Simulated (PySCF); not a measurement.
A search over the determinants of AtF

Unrestricted PBE0; At aug-cc-pVDZ-PP with ECP60, F aug-cc-pVDZ; scalar-relativistic core potentials (PySCF 2.14). Outer shells of the fragments: At 5d10 6s2 6p5; F 2s2 2p5.

Followed along the bond (rough minima from three points):

| 2Ms+1 | unpaired | ⟨S²⟩ at the start | R at minimum (Å) | Te (eV) |
| --- | --- | --- | --- | --- |
| 1 | none | 0.00 | 2.04 | 0.00 |
| 3 | σ ↑, π ↑ | 2.00 | none in the scan | ≤ 1.34 |

Solutions found at the starting distance of 2.040 Å, counted from the lowest of them; the search is not exhaustive and high or unbound solutions are not listed, so other states can lie among these:

| 2Ms+1 | unpaired | term | E (eV) | ⟨S²⟩ | ⟨Lz²⟩ | μ (D) |
| --- | --- | --- | --- | --- | --- | --- |
| 1 | none | ¹Σ⁺ | 0.00 | 0.00 | 0.00 | -2.63 |
| 3 | σ ↑, π ↑ | ³Π | 1.64 | 2.00 | 1.00 | -2.45 |
| 1 | σ ↑, π ↓ | mixed | 1.94 | 1.00 | 1.00 | -2.34 |
| 3 | π ↑↑ | ³Σ⁻ | 4.42 | 2.01 | 0.00 | -2.11 |
| 1 | π ↑↓ | mixed | 4.73 | 1.00 | 2.01 | -2.02 |
| 1 | none | mixed | 5.64 | 0.00 | 2.00 | -1.80 |
| 3 | σ ↑↑ | ³Σ⁺ | 5.94 | 2.00 | 0.00 | 1.35 |
| 3 | π ↑↑ | mixed | 7.97 | 2.00 | 2.00 | -1.03 |
| 3 | π ↑↑ | mixed | 8.18 | 2.00 | 2.00 | -1.09 |
| 1 | π ↑↓ | mixed | 8.20 | 1.00 | 2.00 | -1.12 |

A term symbol is given only where ⟨S²⟩ and ⟨Lz²⟩ are close to those of a pure state; real π, δ and φ orbitals otherwise mix terms. A positive dipole means At(−)F(+).

Spin–orbit coupling is left out, which matters for elements this heavy, above all for dissociation energies. Counting both spins, an empty level lies below a filled one in some of these solutions, because spin and occupation are held.

Timing: the PySCF run behind this (2 atoms in its input) needed 11 s on one thread of Arm Neoverse V1. The host was shared, so the time is rough.
